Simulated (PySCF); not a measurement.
## Computed structure and properties of Dy(mal)3

System: Dy(mal)3 (singlet in the valence; each metal's 4f electrons, 9 of them, lie in its core potential, out of spins and levels); start: template (D3). Method: PySCF 2.14.0, RKS TPSS, Dy lcecp-1-SVP with ECP55, O def2-SVP, C def2-SVP, H def2-SVP; non-relativistic Hamiltonian with scalar-relativistic core potentials where named; density fitting; no spin-orbit coupling.

Input of the relaxation:

```python
mol = gto.M(atom='''
Dy    -0.00000     0.00000     0.00000
O      2.00754    -0.70000     1.21240
O      2.00755     0.69998    -1.21240
C      3.26753    -0.62003     1.07390
C      3.26754     0.61998    -1.07390
C      3.92757    -0.00003     0.00000
H      3.86752    -1.08503     1.87930
H      3.86753     1.08498    -1.87930
H      5.00756    -0.00004     0.00000
O     -0.39755     2.08859     1.21240
O     -1.60997     1.38860    -1.21240
C     -1.09680     3.13978     1.07390
C     -2.17069     2.51978    -1.07390
C     -1.96376     3.40139    -0.00000
H     -0.99409     3.89189     1.87930
H     -2.87339     2.80689    -1.87930
H     -2.50375     4.33669    -0.00000
O     -1.60999    -1.38858     1.21240
O     -0.39758    -2.08858    -1.21240
C     -2.17073    -2.51975     1.07390
C     -1.09685    -3.13977    -1.07390
C     -1.96381    -3.40136     0.00000
H     -2.87343    -2.80685     1.87930
H     -0.99415    -3.89187    -1.87930
H     -2.50381    -4.33666     0.00000''',
    basis={'Dy': 'lcecp-1-SVP', 'O': 'def2-SVP', 'C': 'def2-SVP', 'H': 'def2-SVP'},
    ecp={'Dy': 'lcecp-1-SVP'},
    charge=0, spin=0)
mf = dft.RKS(mol, xc='TPSS')
mf.grids.atom_grid = (50, 194)  # f atoms: unpruned, at least (60, 302)
mf = mf.density_fit()  # fitting sets: Dy AutoAux, O def2-universal-JKFIT, C def2-universal-JKFIT, H def2-universal-JKFIT
mf.conv_tol = 1e-08; mf.max_cycle = 55
mf.kernel(dm0)  # dm0: converged density of the start geometry
# quasi-Newton relaxation in Cartesian coordinates to a largest gradient under 0.00045 Eh/bohr, steps kept in the point group
```

Run from Python with OMP_NUM_THREADS=8; the lines above give its settings. Where DIIS fails, smearing, a level shift and second-order steps follow.
It took 3.7 min on 8 threads of Arm Neoverse V2 (shared host), from the converged density of the start.

Course of the relaxation:

```json
{"step": "0", "energy above end (eV)": "0.7336", "largest force component within the symmetry (eV/Å)": "1.391"}
{"step": "1", "energy above end (eV)": "0.3991", "largest force component within the symmetry (eV/Å)": "0.543"}
{"step": "2", "energy above end (eV)": "0.1364", "largest force component within the symmetry (eV/Å)": "0.338"}
{"step": "3", "energy above end (eV)": "0.1122", "largest force component within the symmetry (eV/Å)": "0.331"}
{"step": "4", "energy above end (eV)": "0.0365", "largest force component within the symmetry (eV/Å)": "0.185"}
{"step": "5", "energy above end (eV)": "0.0074", "largest force component within the symmetry (eV/Å)": "0.090"}
{"step": "6", "energy above end (eV)": "0.0031", "largest force component within the symmetry (eV/Å)": "0.065"}
{"step": "7", "energy above end (eV)": "0.0004", "largest force component within the symmetry (eV/Å)": "0.020"}
{"step": "8", "energy above end (eV)": "0.0001", "largest force component within the symmetry (eV/Å)": "0.011"}
{"step": "9", "energy above end (eV)": "0.0000", "largest force component within the symmetry (eV/Å)": "0.011"}
```

Relaxed geometry (D3):

```xyz
25

Dy    0.0000    0.0000    0.0000
O     1.8176   -0.6568    1.2401
O     1.8176    0.6567   -1.2401
C     3.0822   -0.5807    1.0927
C     3.0822    0.5806   -1.0927
C     3.7544    0.0000    0.0000
H     3.7031   -1.0150    1.9048
H     3.7031    1.0149   -1.9048
H     4.8484    0.0000    0.0000
O    -0.3400    1.9024    1.2401
O    -1.4775    1.2457   -1.2401
C    -1.0382    2.9596    1.0927
C    -2.0440    2.3790   -1.0927
C    -1.8772    3.2514    0.0000
H    -0.9726    3.7145    1.9048
H    -2.7305    2.6995   -1.9048
H    -2.4242    4.1989    0.0000
O    -1.4776   -1.2457    1.2401
O    -0.3400   -1.9024   -1.2401
C    -2.0440   -2.3790    1.0927
C    -1.0383   -2.9596   -1.0927
C    -1.8772   -3.2514    0.0000
H    -2.7305   -2.6995    1.9048
H    -0.9726   -3.7144   -1.9048
H    -2.4242   -4.1989    0.0000
```

| contact | Å |
| --- | --- |
| Dy1–O3 (mal) | 2.296 |
| Dy1–O11 (mal) | 2.296 |
| Dy1–O19 (mal) | 2.296 |

On the finer grid (75, 302):

The HOMO is -5.75 eV and the LUMO is -2.50 eV. The dipole about the centre of mass is 0.00 D and the set of Mulliken populations of Dy1 outside the core potential is s 2.24, p 6.35, d 1.14, f 0.06. The D3(BJ) dispersion energy (not in the energies) is -0.958 eV.

```csv
atom,Mulliken (e),Löwdin (e),spin (e)
Dy1,1.20,0.46,0.00
O2,-0.39,-0.17,0.00
O3,-0.39,-0.17,0.00
C4,0.25,0.15,0.00
C5,0.25,0.15,0.00
C6,-0.16,-0.18,0.00
H7,0.02,0.02,0.00
H8,0.02,0.02,0.00
H9,0.01,0.03,0.00
O10,-0.39,-0.17,0.00
O11,-0.39,-0.17,0.00
C12,0.25,0.15,0.00
C13,0.25,0.15,0.00
C14,-0.16,-0.18,0.00
H15,0.02,0.02,0.00
H16,0.02,0.02,0.00
H17,0.01,0.03,0.00
O18,-0.39,-0.17,0.00
O19,-0.39,-0.17,0.00
C20,0.25,0.15,0.00
C21,0.25,0.15,0.00
C22,-0.16,-0.18,0.00
H23,0.02,0.02,0.00
H24,0.02,0.02,0.00
H25,0.01,0.03,0.00
```

The 4f levels lie in the core potential and are missing. Their spin isn't counted.

No frequency check is given here. The steps kept the symmetry D3 of the start, so a lower state may lie off it.

Taking off one mal (charge -1, singlet; the rest: singlet) in vacuum, both parts rigid, costs 8.60 eV; the small basis without counterpoise inflates it. Most of it is the attraction of opposite charges; other ways to part are cheaper, and one spin state was tried for the rest.

Rigid scan of mal along the line from its metal, all other atoms held (where the atom bridges, its other bond changes as well):

```csv
distance to the donors' midpoint (Å),energy (eV)
1.52,0.757
1.62,0.305
1.72,0.069
1.82,0.000
1.92,0.056
2.02,0.204
2.22,0.667
2.52,1.525
2.92,2.613
```

One start shape was tried, so this needn't be the lowest isomer.

An lcecp potential fixes the number of 4f electrons, so in runs with it no electron can move into or out of that shell.
